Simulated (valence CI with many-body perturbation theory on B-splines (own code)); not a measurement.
# Ra5+: electric-dipole lines

Method: configuration interaction combined with many-body perturbation theory (CI+MBPT): five valence electrons over a frozen Dirac-Fock core [Xe] 4f14 5d10, radial functions for each j: 9 s, 9 p, 8 d, 6 f, 3 g, 1 h, with the one-electron correlation potential Σ1, the two-electron term Σ2, the three-electron term Σ3, Breit, model QED; selected CI, second order for the rest, scaled by the run's own slope (own B-spline code, finite nucleus).

With an open or low-lying f shell, different configurations can be misplaced against each other by up to about 5,000 cm⁻¹. No measured levels were compared; by estimate levels hold to about 250 cm⁻¹ or 0.2 % of their energy and the worst to 1 %, as in measured heavy ions of charge 2 to 7; those with d or f electrons hold less well. Core correlation moves these levels by up to 11000 cm⁻¹, and in measured spectra 5 to 20 % of such shifts remained as error; rates that hang on mixing are uncertain with them. Among the levels kept, up to 520 cm⁻¹ of a level comes from second order outside the variational space, and about a tenth of that is noise between levels of different J, which matters for small intervals.

Lines 151 to 200 of 204 in falling wavelength, among levels below 31.270 eV, chosen from the strongest by gf and those to the six lowest levels. Wavelengths and rates use the calculated energies, so an error of 400 cm⁻¹ moves a line at 65.74 nm by 0.26 % and its rate by three times that or more. Electric multipoles are in the length gauge, E1 and E2 with the static RPA response of the core. Weak lines are less certain than strong ones. Lines between different terms over intervals too small for the method are left out, as are lines whose strength nearly cancels. Where a level lies close to another of its J and parity, the split of strength between their lines is uncertain. The highest levels of a list are the least certain.

Levels are named by their leading jj configuration (3d3/2^4 stands for four electrons in 3d with j = 3/2), which in mixed levels can hold well under half, so a name can repeat and another be missing. Letters in brackets count levels of one name in rising energy.

```
λ vac (nm)                               Upper                       Lower   A (s⁻¹)  S (a.u.) with core polarisation  S without
     65.74             (6s^2 6p1/2^2 7s) J=1/2  (6s^2 6p1/2 6p3/2^2) J=3/2  3.88e+07                         1.09e-02   9.05e-03
     64.51  (6s^2 6p1/2 6p3/2 6d3/2) J=5/2 [a]  (6s^2 6p1/2 6p3/2^2) J=5/2  1.16e+08                         9.26e-02   1.03e-01
     64.35  (6s^2 6p1/2 6p3/2 6d3/2) J=3/2 [a]  (6s^2 6p1/2 6p3/2^2) J=5/2  4.46e+08                         2.34e-01   2.67e-01
     63.33  (6s^2 6p1/2 6p3/2 6d5/2) J=3/2 [a]  (6s^2 6p1/2 6p3/2^2) J=5/2  2.60e+07                         1.30e-02   8.80e-03
     62.31      (6s^2 6p1/2 6p3/2 6d3/2) J=7/2  (6s^2 6p1/2 6p3/2^2) J=5/2  2.23e+08                         2.13e-01   2.56e-01
     62.26          (6s^2 6p1/2^2 6d3/2) J=3/2  (6s^2 6p1/2^2 6p3/2) J=3/2  3.48e+08                         1.66e-01   1.78e-01
     61.55  (6s^2 6p1/2 6p3/2 6d5/2) J=7/2 [a]  (6s^2 6p1/2 6p3/2^2) J=5/2  2.97e+04                         2.73e-05   5.45e-05
     61.39  (6s^2 6p1/2 6p3/2 6d3/2) J=5/2 [a]  (6s^2 6p1/2 6p3/2^2) J=3/2  3.23e+07                         2.21e-02   2.71e-02
     61.24  (6s^2 6p1/2 6p3/2 6d3/2) J=3/2 [a]  (6s^2 6p1/2 6p3/2^2) J=3/2  7.87e+07                         3.57e-02   3.29e-02
     61.12          (6s 6p1/2^2 6p3/2^2) J=5/2  (6s^2 6p1/2^2 6p3/2) J=3/2  3.77e+08                         2.55e-01   2.37e-01
     60.96  (6s^2 6p1/2 6p3/2 6d3/2) J=1/2 [a]  (6s^2 6p1/2 6p3/2^2) J=3/2  2.43e+08                         5.42e-02   5.54e-02
     60.88  (6s^2 6p1/2 6p3/2 6d3/2) J=1/2 [b]  (6s^2 6p1/2 6p3/2^2) J=1/2  1.73e+08                         3.85e-02   3.84e-02
     60.83  (6s^2 6p1/2 6p3/2 6d5/2) J=5/2 [a]  (6s^2 6p1/2 6p3/2^2) J=5/2  7.30e+08                         4.87e-01   4.84e-01
     60.51  (6s^2 6p1/2 6p3/2 6d3/2) J=3/2 [b]  (6s^2 6p1/2 6p3/2^2) J=1/2  3.11e+08                         1.36e-01   1.69e-01
     60.31  (6s^2 6p1/2 6p3/2 6d5/2) J=3/2 [a]  (6s^2 6p1/2 6p3/2^2) J=3/2  2.95e+08                         1.28e-01   1.00e-01
     59.90            (6s 6p1/2 6p3/2^3) J=3/2  (6s^2 6p1/2 6p3/2^2) J=1/2  4.42e+08                         1.87e-01   2.12e-01
     58.38  (6s^2 6p1/2 6p3/2 6d3/2) J=1/2 [c]  (6s^2 6p1/2 6p3/2^2) J=1/2  1.24e+09                         2.43e-01   3.15e-01
     58.04  (6s^2 6p1/2 6p3/2 6d5/2) J=5/2 [a]  (6s^2 6p1/2 6p3/2^2) J=3/2  6.37e+08                         3.69e-01   4.35e-01
     57.96  (6s^2 6p1/2 6p3/2 6d3/2) J=5/2 [b]  (6s^2 6p1/2 6p3/2^2) J=5/2  3.63e+08                         2.09e-01   2.27e-01
     56.90  (6s^2 6p1/2 6p3/2 6d5/2) J=3/2 [b]  (6s^2 6p1/2 6p3/2^2) J=1/2  2.90e+09                         1.05e+00   1.37e+00
     56.50  (6s^2 6p1/2 6p3/2 6d3/2) J=3/2 [b]  (6s^2 6p1/2 6p3/2^2) J=5/2  5.54e+06                         1.97e-03   2.20e-03
     55.97            (6s 6p1/2 6p3/2^3) J=3/2  (6s^2 6p1/2 6p3/2^2) J=5/2  8.75e+06                         3.03e-03   1.61e-02
     55.81          (6s^2 6p1/2^2 6d5/2) J=5/2  (6s^2 6p1/2^2 6p3/2) J=3/2  7.92e+09                         4.08e+00   5.15e+00
     55.43  (6s^2 6p1/2 6p3/2 6d3/2) J=5/2 [b]  (6s^2 6p1/2 6p3/2^2) J=3/2  2.84e+09                         1.43e+00   1.84e+00
     55.08         (6s^2 6p1/2 6p3/2 7s) J=3/2  (6s^2 6p1/2 6p3/2^2) J=1/2  6.21e+08                         2.05e-01   2.58e-01
     54.80  (6s^2 6p1/2 6p3/2 6d5/2) J=7/2 [b]  (6s^2 6p1/2 6p3/2^2) J=5/2  1.43e+10                         9.27e+00   1.13e+01
     54.49  (6s^2 6p1/2 6p3/2 6d5/2) J=5/2 [b]  (6s^2 6p1/2 6p3/2^2) J=5/2  1.47e+08                         7.02e-02   1.09e-01
     54.09  (6s^2 6p1/2 6p3/2 6d3/2) J=3/2 [b]  (6s^2 6p1/2 6p3/2^2) J=3/2  8.04e+08                         2.51e-01   3.69e-01
     53.60            (6s 6p1/2 6p3/2^3) J=3/2  (6s^2 6p1/2 6p3/2^2) J=3/2  4.30e+09                         1.31e+00   1.77e+00
     53.34  (6s^2 6p1/2 6p3/2 6d5/2) J=3/2 [b]  (6s^2 6p1/2 6p3/2^2) J=5/2  6.73e+08                         2.02e-01   3.57e-01
     53.26          (6s 6p1/2^2 6p3/2^2) J=1/2  (6s^2 6p1/2^2 6p3/2) J=3/2  1.97e+08                         2.93e-02   8.43e-02
     52.96          (6s 6p1/2^2 6p3/2^2) J=3/2  (6s^2 6p1/2^2 6p3/2) J=3/2  3.89e+09                         1.14e+00   1.67e+00
     52.38  (6s^2 6p1/2 6p3/2 6d3/2) J=1/2 [c]  (6s^2 6p1/2 6p3/2^2) J=3/2  2.31e+09                         3.28e-01   4.78e-01
     52.28  (6s^2 6p1/2 6p3/2 6d5/2) J=5/2 [c]  (6s^2 6p1/2 6p3/2^2) J=5/2  1.02e+10                         4.31e+00   5.93e+00
     52.24  (6s^2 6p1/2 6p3/2 6d5/2) J=5/2 [b]  (6s^2 6p1/2 6p3/2^2) J=3/2  1.55e+10                         6.55e+00   8.11e+00
     51.74         (6s^2 6p1/2 6p3/2 7s) J=3/2  (6s^2 6p1/2 6p3/2^2) J=5/2  3.26e+08                         8.90e-02   7.43e-02
     51.18  (6s^2 6p1/2 6p3/2 6d5/2) J=3/2 [b]  (6s^2 6p1/2 6p3/2^2) J=3/2  4.99e+09                         1.32e+00   1.78e+00
     50.21  (6s^2 6p1/2 6p3/2 6d5/2) J=5/2 [c]  (6s^2 6p1/2 6p3/2^2) J=3/2  7.90e+09                         2.96e+00   3.63e+00
     50.17             (6s^2 6p1/2^2 7s) J=1/2  (6s^2 6p1/2^2 6p3/2) J=3/2  1.15e+10                         1.43e+00   1.46e+00
     49.71         (6s^2 6p1/2 6p3/2 7s) J=3/2  (6s^2 6p1/2 6p3/2^2) J=3/2  5.66e+09                         1.37e+00   1.43e+00
     47.59  (6s^2 6p1/2 6p3/2 6d3/2) J=5/2 [a]  (6s^2 6p1/2^2 6p3/2) J=3/2  3.55e+08                         1.13e-01   1.39e-01
     47.50  (6s^2 6p1/2 6p3/2 6d3/2) J=3/2 [a]  (6s^2 6p1/2^2 6p3/2) J=3/2  1.42e+09                         3.02e-01   4.07e-01
     47.34  (6s^2 6p1/2 6p3/2 6d3/2) J=1/2 [a]  (6s^2 6p1/2^2 6p3/2) J=3/2  7.83e+08                         8.20e-02   1.00e-01
     46.94  (6s^2 6p1/2 6p3/2 6d5/2) J=3/2 [a]  (6s^2 6p1/2^2 6p3/2) J=3/2  1.64e+08                         3.36e-02   4.01e-02
     45.56  (6s^2 6p1/2 6p3/2 6d5/2) J=5/2 [a]  (6s^2 6p1/2^2 6p3/2) J=3/2  7.10e+08                         1.99e-01   2.42e-01
     43.93  (6s^2 6p1/2 6p3/2 6d3/2) J=5/2 [b]  (6s^2 6p1/2^2 6p3/2) J=3/2  2.51e+10                         6.30e+00   8.01e+00
     43.27  (6s^2 6p1/2 6p3/2 6d3/2) J=1/2 [b]  (6s^2 6p1/2^2 6p3/2) J=3/2  1.58e+10                         1.26e+00   1.65e+00
     43.09  (6s^2 6p1/2 6p3/2 6d3/2) J=3/2 [b]  (6s^2 6p1/2^2 6p3/2) J=3/2  2.79e+10                         4.40e+00   5.76e+00
     42.78            (6s 6p1/2 6p3/2^3) J=3/2  (6s^2 6p1/2^2 6p3/2) J=3/2  1.42e+10                         2.19e+00   2.79e+00
     42.00  (6s^2 6p1/2 6p3/2 6d3/2) J=1/2 [c]  (6s^2 6p1/2^2 6p3/2) J=3/2  2.32e+10                         1.70e+00   2.14e+00
```

The calculation behind this took 14 min of wall time on one thread of Intel Xeon at 2.3 GHz. The host was shared with other jobs, which can slow a run.
